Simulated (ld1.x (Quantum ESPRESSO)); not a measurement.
**PBE ultrasoft dataset for barium (Ba), scalar-relativistic all-electron reference.**

ld1.x (Quantum ESPRESSO) 7.5 was run on this input:

```
&input
   title='Ba', zed=56., rel=1, dft='PBE', iswitch=3,
   config='[Xe] 5d0 6s2 6p0',
   nld=3, rlderiv=4.20, eminld=-3.0, emaxld=5.0, deld=0.02
 /
 &inputp
   pseudotype=3, tm=.true., lloc=-2, rcloc=2.25,
   nlcc=.false.,
   which_augfun='PSQ', rmatch_augfun_nc=.true.,
   file_pseudopw='Ba.UPF', file_wfcaegen='ae.wfc', file_wfcncgen='nc.wfc', file_beta='beta', file_chi='chi', file_wfcusgen='us.wfc'
 /
6
6S  1  0   2.00   0.00  2.90  3.80  0.0
6S  1  0   0.00   0.40  2.90  3.80  0.0
5P  2  1   6.00   0.00  3.00  3.85  0.0
6P  3  1   0.00   0.00  3.00  3.85  0.0
5D  3  2   0.00   0.00  2.55  2.90  0.0
5D  3  2   0.00   0.35  2.55  2.90  0.0
 &test
   configts(1)='5p6 5d0 6s2 6p0'
 /
```

Command:

```bash
ld1.x < Ba.in > Ba.out
```

The program printed (shortened: banner, matrices, multipoles, cross overlaps and the repeated all-electron block are left out):

```
[... start of the log left out ...]
     ------------------------ End of All-electron run ------------------------

     --------------------- Generating US pseudopotential ---------------------

      Generating local potential from pseudized AE potential:
      Matching radius rcloc =   2.2500
      Enforcing V''(0)=0 (lloc=-2)

      Local pseudo, rcloc= 2.225 Estimated cut-off energy=     6.36 Ry
      Wfc-us  6S rcutus= 3.761  Estimated cut-off energy=     8.60 Ry
      Wfc-us  6S rcutus= 3.761  Estimated cut-off energy=     3.96 Ry
      Wfc-us  5P rcutus= 3.856  Estimated cut-off energy=     5.98 Ry
      Wfc-us  6P rcutus= 3.856  Estimated cut-off energy=    11.22 Ry
      Wfc-us  5D rcutus= 2.929  Estimated cut-off energy=    13.12 Ry
      Wfc-us  5D rcutus= 2.929  Estimated cut-off energy=    14.69 Ry

     Q pseudized with Bessel functions
     Expected ecutrho=      62.9154 due to l1=  2   l2=  2

       Warning: n=1, l=0 expected 0 nodes, found 1
       Setting wfc to zero for this iteration
       (This warning will only be printed once per wavefunction)

       Zero norm: self consistency problem; state:  3 (l=  0, j=0.0)

     ------------------- End of pseudopotential generation -------------------

     Computing logarithmic derivative in   4.18254
       Zero norm: self consistency problem; state:  3 (l=  0, j=0.0)

 %%%%%%%%%%%%%%%%%%%%%%%%%%%%%%%%%%%%%%%%%%%%%%%%%%%%%%%%%%%%%%%%%%%%%%%%%%%%%%
     Error in routine chargeps (1):
     negative rho
 %%%%%%%%%%%%%%%%%%%%%%%%%%%%%%%%%%%%%%%%%%%%%%%%%%%%%%%%%%%%%%%%%%%%%%%%%%%%%%

     stopping ...
```

The run stopped because the pseudo-density turned negative during the self-consistent test, most likely because a state had been found with a wrong node count and its wave set to zero before.

The run took about 1 s on one core of a shared server CPU.
